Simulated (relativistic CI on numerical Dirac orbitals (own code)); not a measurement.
Radial Dirac CI calculation of Mt³⁺.

Command:

```sh
python run_levels.py task.json out
```

Input:

```
atom Mt  Z=109  charge=3  electrons=106
nucleus A=277  rms_radius_fm=6.0196
hamiltonian dirac-coulomb  breit=on  qed=on  c_scale=1
orbitals kli  potential=per-configuration
slater_scale 0.6
correlation none
mixing on
grid step=0.0125 r_max=80.9
scf mixing=0.4 start=green max_iterations=20 tolerance=1e-10 node_fill=0.05
configurations
  [Rn] 5f14 6d5 7s
  [Rn] 5f14 6d6
  [Rn] 5f14 6d4 7s2
end
```

Output:

```
SCF 1: [Rn] 5f14 6d5 7s
 iter      energy (Ha)   residual   last orbital (Ha)
    1    -43836.769377   3.53e+00     -2.49810
    2    -43914.831200   1.53e+00     -1.64344
    3    -43922.499528   5.03e-01     -1.41068
    4    -43923.312791   2.82e-01     -1.45506
    5    -43923.539044   8.90e-02     -1.44070
    6    -43923.541435   2.57e-02     -1.41735
    7    -43923.543057   1.21e-02     -1.44450
    8    -43923.545335   1.88e-02     -1.51346
    9    -43923.545339   1.90e-02     -1.51383
   10    -43923.545820   1.81e-02     -1.43122
   11    -43923.545714   1.93e-02     -1.42863
   12    -43923.545401   2.93e-04     -1.47075
   13    -43923.545399   2.62e-06     -1.47139
   14    -43923.545399   5.86e-07     -1.47140
   15    -43923.545399   5.65e-08     -1.47140
   16    -43923.545399   9.20e-09     -1.47140
   17    -43923.545399   6.42e-09     -1.47140
   18    -43923.545399   4.51e-09     -1.47140
   19    -43923.545399   2.83e-10     -1.47140
   20    -43923.545399   1.55e-11     -1.47140
SCF 2: [Rn] 5f14 6d6
 iter      energy (Ha)   residual   last orbital (Ha)
    1    -43835.389741   3.55e+00     -3.40667
    2    -43914.848447   1.53e+00     -1.82792
    3    -43922.515541   5.06e-01     -1.43351
    4    -43923.483534   1.92e-01     -1.45605
    5    -43923.576030   3.52e-02     -1.40758
    6    -43923.573790   1.92e-02     -1.39666
    7    -43923.578065   5.05e-03     -1.40099
    8    -43923.579544   1.34e-03     -1.40342
    9    -43923.579357   2.89e-04     -1.40293
   10    -43923.579300   1.02e-05     -1.40281
   11    -43923.579302   5.53e-07     -1.40281
   12    -43923.579302   3.00e-08     -1.40281
   13    -43923.579302   1.00e-09     -1.40281
   14    -43923.579302   6.36e-10     -1.40281
   15    -43923.579302   3.05e-10     -1.40281
   16    -43923.579302   1.13e-10     -1.40281
   17    -43923.579302   2.62e-11     -1.40281
SCF 3: [Rn] 5f14 6d4 7s2
 iter      energy (Ha)   residual   last orbital (Ha)
    1    -43838.062041   3.50e+00     -2.49810
    2    -43914.734181   1.53e+00     -1.65913
    3    -43922.438142   5.01e-01     -1.42856
    4    -43923.391396   1.76e-01     -1.43866
    5    -43923.460593   2.77e-02     -1.41132
    6    -43923.457252   1.98e-02     -1.40591
    7    -43923.462088   5.05e-03     -1.40849
    8    -43923.463698   1.10e-03     -1.40977
    9    -43923.463547   3.22e-04     -1.40952
   10    -43923.463477   5.74e-06     -1.40944
   11    -43923.463476   7.16e-07     -1.40943
   12    -43923.463476   1.89e-07     -1.40943
   13    -43923.463476   1.88e-09     -1.40943
   14    -43923.463476   2.08e-09     -1.40943
   15    -43923.463476   2.06e-10     -1.40943
   16    -43923.463476   1.11e-10     -1.40943
   17    -43923.463476   1.19e-11     -1.40943
orbital energies (Ha): 5f5/2 -3.3124  5f7/2 -3.1343  6s -5.4728  6p1/2 -4.2216  6p3/2 -2.9761  6d3/2 -1.5696  6d5/2 -1.4679  7s -1.4714
configuration averages (Ha): Dirac-Coulomb, Breit, QED
  6d5 7s                      -43923.545399   71.482479   51.392058
  6d6                         -43923.579302   71.481031   51.389440
  6d4 7s2                     -43923.463476   71.483984   51.394785
levels: no., configuration, term, J, E (cm-1), weight
   1 6d5 7s                 7S   3                0.0  0.42
   2 6d6                    3P   2             4599.8  0.19
   3 6d6                    5D   4             5026.2  0.44
   4 6d4 7s2                3P   0             6657.5  0.22
   5 6d6                    3P   2            12270.9  0.20
   6 6d5 7s                 7S   3            12394.9  0.31
   7 6d6                    5D   1            14445.8  0.30
   8 6d6                    5D   3            17111.7  0.48
   9 6d6                    5D   4            17112.5  0.17
  10 6d5 7s                 5D   2            19321.5  0.33
  11 6d6                    3G   5            21844.3  0.27
  12 6d4 7s2                3P   0            22173.9  0.30
  13 6d5 7s                 5G   6            22392.2  0.53
  14 6d5 7s                 5G   2            22425.1  0.23
lowest total energy -43800.889613 Ha
end: converged
```

Against the reference input this run has: Slater scale 0.6, iteration limit 20, SCF tolerance 1e-10. The reference run ends at -43800.967016 Ha with Breit and QED terms.

With so few configurations and no correlation, terms lie too far apart (by 10 to 50 % or more near neutrality), their order can be wrong, and levels of other configurations are missing.
